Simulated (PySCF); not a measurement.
# Telling isomers of C6H9NOSi apart by NMR

Level of theory: σ from GIAO-PBE0/pcSseg-1, coordinates at the GFN2-xTB level, in PySCF 2.14 (averaged over atoms made equivalent by symmetry, fast rotation or ring inversion, single conformer, relativity neglected, in vacuum).

Chemical shifts δ = σref − σ; TMS for 1H (σ = 31.72 ppm) and 13C (σ = 186.93 ppm), all at this level. Where no couplings were computed, multiplicities follow the n + 1 count of equivalent neighbours, and m marks all less simple cases (inequivalent or close neighbours, rings, F or P nearby). Acid and N–H amide carbonyl carbons lie up to 10 ppm further downfield in solution (hydrogen bonding). Shifts are as computed. Against solution values, carbons near 30 ppm lie about +3 ppm off and those near 130 ppm about +5 ppm. Of 1211 compounds with measured shifts, 218 miss one by over three times the rms of a fit or turn the order of signals round; such compounds aren't used in these exercises. OH and NH positions are gas-phase values without hydrogen bonding to other molecules.

(1) Tabulate the signals of `N[SiH2]Oc1ccccc1`, `O=CNC1=C[SiH2]C=CC1`, `N#C/C=C/[SiH2]OC1CC1`, `C=CC(C=C)O[SiH2]C#N` and their relative energies.

(2) What is the quickest way to tell N[SiH2]Oc1ccccc1 from C=CC(C=C)O[SiH2]C#N?

(3) What is the quickest way to tell O=CNC1=C[SiH2]C=CC1 from C=CC(C=C)O[SiH2]C#N?

(4) What is the quickest way to tell N[SiH2]Oc1ccccc1 from O=CNC1=C[SiH2]C=CC1?

## Answers

(1) 
```json
{"SMILES": "N[SiH2]Oc1ccccc1", "carbon types": "1×C 5×CH", "δC": "162.0, 134.8, 126.2, 124.0", "δH": "7.59 (m, 2H), 7.47 (m, 2H), 7.22 (t, 1H), 5.39 (s, 2H), 0.32 (br s, 2H)", "E rel. (kcal/mol)": "0.0"}
{"SMILES": "O=CNC1=C[SiH2]C=CC1", "carbon types": "1×C 4×CH 1×CH2", "δC": "159.0, 156.4, 153.8, 122.2, 95.1, 38.4", "δH": "8.12 (d, 1H), 7.12 (m, 1H), 6.09 (m, 1H), 6.06 (br, 1H), 4.81 (m, 2H), 4.69 (m, 1H), 3.96 (m, 2H)", "E rel. (kcal/mol)": "44.9"}
{"SMILES": "N#C/C=C/[SiH2]OC1CC1", "carbon types": "1×C 3×CH 2×CH2", "δC": "165.5, 122.3, 121.9, 50.3, 6.9", "δH": "7.50 (m, 1H), 5.58 (d, 1H), 5.03 (d, 2H), 3.80 (m, 1H), 0.59 (m, 2H), 0.55 (m, 2H)", "E rel. (kcal/mol)": "70.6"}
{"SMILES": "C=CC(C=C)O[SiH2]C#N", "carbon types": "1×C 3×CH 2×CH2", "δC": "148.1, 126.6, 124.7, 86.3", "δH": "6.31 (m, 2H), 5.61 (m, 2H), 5.53 (m, 2H), 4.90 (s, 2H), 4.49 (t, 1H)", "E rel. (kcal/mol)": "64.2"}
```

Energies are electronic energies at PBE0/pcSseg-1 on these geometries, without zero-point or thermal terms, each for the one conformer computed, which needn't be the lowest.

(2) Both give the same number of carbon signals, but DEPT or the intensities differ. The first has an aromatic carbon bearing oxygen (C) at 162.0 ppm, the second a terminal =CH2 carbon at 124.7 ppm. Their most deshielded carbons lie at 162.0 and 148.1 ppm. In the proton spectra the most deshielded non-exchanging signals are 7.59 (m, 2H) and 6.31 (m, 2H).

(3) Count the carbon signals: 6 against 4. The first has an allylic sp3 CH2 at 38.4 ppm, the second a terminal =CH2 carbon at 124.7 ppm. Their most deshielded carbons lie at 159.0 and 148.1 ppm. In the proton spectra the most deshielded non-exchanging signals are 8.12 (d, 1H) and 6.31 (m, 2H).

(4) Count the carbon signals: 4 against 6. The first has an aromatic CH at 134.8 ppm, the second an allylic sp3 CH2 at 38.4 ppm. Their most deshielded carbons lie at 162.0 and 159.0 ppm. In the proton spectra the most deshielded non-exchanging signals are 7.59 (m, 2H) and 8.12 (d, 1H).

Run times: 4 timed runs behind this (PBE0/pcSseg-1 NMR shielding; inputs of 18 atoms) took 33 to 87 s of wall time each, on one thread of Arm Neoverse N1 or Intel Xeon 6975P-C (where recorded). Some hosts were shared, so the times are rough.
